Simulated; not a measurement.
The numbers below are computed, except where a source is named.
Ionisation of Am72+, [Ar] 3d5, to Am73+, [Ar] 3d4, under several functionals. Dirac Kohn-Sham, spin-unpolarised, spherical densities, finite nucleus; open shells fill j = l - 1/2 first; a radial shooting solver on a logarithmic mesh with Libxc functionals.

functional	E(Am72+) (hartree)	Exc (hartree)	IE (eV)	-e(HOMO) (eV)	<r> HOMO (bohr)	IE error (eV)
XLYP	-24825.0117	-298.1998	8954.8	8862.7	0.1266	+4.8
exchange-only B88	-24822.5253	-295.7052	8952.9	8860.8	0.1266	+2.9
LDA (Slater exchange, VWN5 correlation)	-24806.5608	-279.6190	8953.4	8861.3	0.1266	+3.4
BP86	-24824.5935	-297.7819	8955.1	8863.0	0.1266	+5.1
B86b exchange with PBE correlation	-24823.7162	-296.8946	8954.6	8862.5	0.1266	+4.6
LDA (Slater exchange, Perdew-Wang correlation)	-24806.5524	-279.6107	8953.4	8861.3	0.1266	+3.4
PBEsol	-24815.2794	-288.4001	8953.5	8861.4	0.1266	+3.5

NIST Atomic Spectra Database: 8950 eV (theoretical). Closest: exchange-only B88. The Delta-SCF values span 2.18 eV, the total energies 18.46 hartree. The highest occupied level is 3d5/2. Spin polarisation and multiplet splitting are left out, so open shells lie too high by an amount that depends on their filling.

Beside tabulated values, note that spin-unpolarised runs miss the spin-polarisation part of the exchange energy of open shells.

Cost: 14 timed runs behind this took 0.07 to 0.08 s of wall time each (median 0.07 s), on one thread (processor not recorded).
